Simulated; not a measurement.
Species: C$_{2}$ClF$_{2}$ (charge -1, singlet). It need not be the lowest isomer of its formula. Whether it binds its extra electron was not tested at this geometry. 
Geometry from a B3LYP-D3(BJ)/def2-TZVP optimisation:
```xyz
5

C      0.5580    -0.8025     0.0284
C     -0.7020    -0.4034     0.0659
F     -1.7428    -1.2854     0.1841
F     -1.2971     0.8328     0.0083
Cl     1.6602     0.6652    -0.1351
```
Charge -1, spin multiplicity 1.

Total electronic energies in hartree. Valence correlation only, unless marked. No spin-orbit coupling. No relativistic terms. Basis-set limits of correlation are two-point, X^-3; Hartree-Fock from the larger set. [CCSD(T)-MP2]/basis is that difference in the basis named.

| level | program | energy (Eh) |
|---|---|---|
| RI-HF/cc-pV(Q+d)Z | unnamed code | -734.18726 |
| PBE-D4/def2-TZVPD | unnamed code + dftd4 | (withheld) |
| BLYP-D3(BJ)/def2-TZVPD | unnamed code + dftd3 | (withheld) |
| CAM-B3LYP/def2-TZVPD | unnamed code | (withheld) |
| wB97X-V/def2-TZVPD | unnamed code | -736.03351 |
| B2GP-PLYP-D3(BJ)/def2-TZVPD | unnamed code + dftd3 | -735.80149 |
| MP2/aug-cc-pV(D+d)Z | unnamed code | -734.91421 |
| RI-MP2/CBS(aug-cc-pV(T+d)Z,aug-cc-pV(Q+d)Z) | unnamed code | -735.3509 |
| RI-MP2/CBS(aug-cc-pV(T+d)Z,aug-cc-pV(Q+d)Z)+[CCSD(T)-MP2]/aug-cc-pV(T+d)Z | unnamed code | -735.4142 |

Fill in the missing entries.


- PBE-D4/def2-TZVPD, energy (Eh): -735.73705
- BLYP-D3(BJ)/def2-TZVPD, energy (Eh): -736.16906
- CAM-B3LYP/def2-TZVPD, energy (Eh): -736.12534
